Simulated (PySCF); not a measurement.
Compound: SnCl(OMe)3, C₃H₉ClO₃Sn.
Bonds: Sn1–Cl2, Sn1–O3, Sn1–O8, Sn1–O13, O3–C4, O8–C9, O13–C14. Hydrogens: H5, H6, H7 on C4; H10, H11, H12 on C9; H15, H16, H17 on C14.

Method: PBE0-D3(BJ)/def2-SVP geometry optimisation, gas phase, def2 core potentials past Kr in PySCF 2.14.0; density fitting, grid level 1; the optimiser is geomeTRIC in internal coordinates, started from a GFN2-xTB structure with every atom displaced at random (about 0.03 Å).

Step 0: E = -27727.7313 eV
```
atom  x, y, z in Å  |  force x, y, z in eV/Å
Sn1     0.0664   -0.0838    0.4392   -2.646   1.293  -1.506
Cl2     0.0013   -0.0124    2.7355    0.064  -0.079   0.719
O3      1.8604   -0.0291   -0.2569    2.010  -1.116  -0.114
C4      2.8613   -1.1363   -0.1875   -6.621  -0.615   0.274
H5      2.9860   -1.4525    0.8189    0.711  -0.109   1.351
H6      3.6711   -0.8147   -0.6819    3.629   1.326  -1.839
H7      2.3766   -2.0059   -0.7109    0.731   0.413   0.094
O8     -0.9043    1.6698   -0.2448    0.369  -2.811   0.866
C9     -0.4048    2.9583   -0.1456    0.551  -0.847  -2.611
H10    -0.2478    3.2930    0.8463    0.241   0.659   1.584
H11    -1.1706    3.5687   -0.6639    0.299   0.358   0.253
H12     0.5535    3.0091   -0.7426   -0.487   0.532   0.545
O13    -1.0563   -1.6292   -0.2470    3.105   0.950   0.578
C14    -2.4168   -1.7881   -0.2009    0.517   1.555  -0.973
H15    -2.7921   -1.8587    0.7902   -0.831   0.131   1.378
H16    -2.5568   -2.7136   -0.6887   -0.839  -1.548  -0.829
H17    -2.8554   -0.9752   -0.7992   -0.803  -0.091   0.232
```

**Question.** Estimate the geometry and energy of step 1. (The exact step hangs on the optimiser's Hessian estimate; all steps are aligned on step 0, rigid shifts and turns removed.)

**Answer.** E = -27728.7163 eV, largest force 1.741 eV/Å
```
atom  x, y, z in Å  |  force x, y, z in eV/Å
Sn1     0.0184   -0.0538    0.3842   -0.037   0.212   0.214
Cl2    -0.0459    0.0057    2.7223    0.080  -0.047   0.051
O3      1.8416   -0.0047   -0.3051    0.662  -0.623   0.006
C4      2.7890   -1.0874   -0.1949   -1.616   0.638  -0.102
H5      2.9492   -1.3488    0.8584    0.399   0.015   0.134
H6      3.6882   -0.7291   -0.6936    0.449  -0.088   0.049
H7      2.4055   -1.9878   -0.7064    0.169   0.005  -0.086
O8     -0.9032    1.5256   -0.2829   -0.063   0.214  -0.101
C9     -0.3742    2.8192   -0.1641   -0.021   0.147  -0.379
H10    -0.2392    3.1347    0.8822   -0.014   0.039   0.133
H11    -1.0907    3.5064   -0.6477    0.033   0.031   0.132
H12     0.5919    2.9493   -0.6937   -0.063  -0.125   0.098
O13    -0.9812   -1.5782   -0.2727   -0.129  -0.508  -0.225
C14    -2.3786   -1.7333   -0.2086    0.161  -0.016  -0.086
H15    -2.7519   -1.7685    0.8269   -0.055   0.084   0.107
H16    -2.6253   -2.6985   -0.6765    0.015  -0.059  -0.022
H17    -2.9219   -0.9513   -0.7673    0.031   0.081   0.078
```

The energy changes by -0.9850 eV. The first-order estimate −F·Δx gives -1.8476 eV and the mean of the old and new forces, exact on a quadratic surface, -0.9559 eV. The step makes an angle of 66° with the force vector and moves no atom by more than 0.163 Å.

The cost below is that of the whole optimisation. On one thread, Arm Neoverse V1 (aarch64), shared host with 32 logical CPUs at a one-minute load of 11, this took 5.1 min and 0.71 GiB of memory at its peak.
